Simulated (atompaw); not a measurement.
**Scattering properties, PAW (atompaw) potential for mendelevium (Md)**

| Item | Value |
| --- | --- |
| Element | mendelevium (Md) |
| Generator | atompaw 4.2.0.5 |
| Type | PAW |
| Functional | LDA (PW92) |
| Relativity | scalar-relativistic |
| Frozen core | [Xe] 4f14 5d10 6s2 |
| Valence charge | 21 |
| Reference configuration | 5f13 6p6 6d0 7s1.5 7p0 (charge +0.5) |
| Partial waves | 7s (bound): rc 3.06 bohr; 7s channel at 0.45 Ry: rc 2.86 bohr; 6p (bound): rc 2.30 bohr; 7p (bound, empty): rc 2.30 bohr; 6d (bound, empty): rc 3.06 bohr; 6d channel at 1 Ry: rc 3.06 bohr; 5f (bound): rc 0.82 bohr; 5f channel at 0.1 Ry: rc 0.82 bohr |
| Local potential | bessel scheme, radius 2.18 bohr |
| Core correction | smooth core density matched at 1.68 bohr |
| Augmentation charge | besselshape compensation charge, radius 2.86 bohr; PAW radius 3.06 bohr; waves and projectors: custom rrkj gramschmidtortho |

The phase is arctan(r·u′/u) with u = r·R(r), unwrapped; energies in Ry, scanned from -4 to 5 Ry. A pole is an energy at which the radial function vanishes at the test radius. The pseudo phase is shifted by a multiple of π to meet the all-electron one at the reference energy, and phase errors are pseudo minus all-electron; the curves can meet again beyond the range given. Levels narrower than the energy grid can be missing from the lists of poles.

```csv
channel,radius (bohr),reference energy (Ry),"poles, all-electron","poles, pseudo",unbroken range about the reference energy with phases within 0.05 rad,phase error 1 Ry above the reference energy (rad)
s,3.07,-0.52,1.33,"1.32, 2.32",below 2.3,-0.000
p,3.07,-0.22,"-2.02, 3.13","-2.02, 3.02",below 4.4,-0.005
d,3.07,-0.24,0.56,"0.56, 4.67",below 2.2,-0.000
f,3.07,-0.65,"-0.62, 3.36","-0.62, 3.37",the whole range,-0.000
```

Phases in the s channel:

```csv
E (Ry),all-electron,pseudo
-4.00,1.387,1.383
-3.76,1.378,1.375
-3.52,1.369,1.366
-3.28,1.358,1.356
-3.04,1.345,1.344
-2.80,1.330,1.329
-2.56,1.313,1.312
-2.32,1.291,1.290
-2.08,1.263,1.263
-1.84,1.227,1.226
-1.60,1.177,1.176
-1.36,1.102,1.102
-1.12,0.981,0.981
-0.88,0.758,0.758
-0.64,0.298,0.298
-0.40,-0.430,-0.430
-0.16,-0.955,-0.955
0.08,-1.211,-1.211
0.32,-1.347,-1.347
0.56,-1.431,-1.431
0.80,-1.488,-1.488
1.04,-1.531,-1.531
1.28,-1.565,-1.565
1.52,-1.594,-1.595
1.76,-1.620,-1.621
2.00,-1.645,-1.648
2.24,-1.670,-1.684
2.48,-1.696,-4.833
2.72,-1.725,-4.867
2.96,-1.759,-4.905
3.20,-1.802,-4.955
3.44,-1.859,-5.024
3.68,-1.942,-5.135
3.92,-2.076,-5.343
4.16,-2.326,-5.810
4.40,-2.834,-6.646
4.64,-3.560,-7.210
4.88,-4.034,-7.457
```

Timing: the atompaw run behind this needed 15 s of wall time on one thread (processor not recorded).
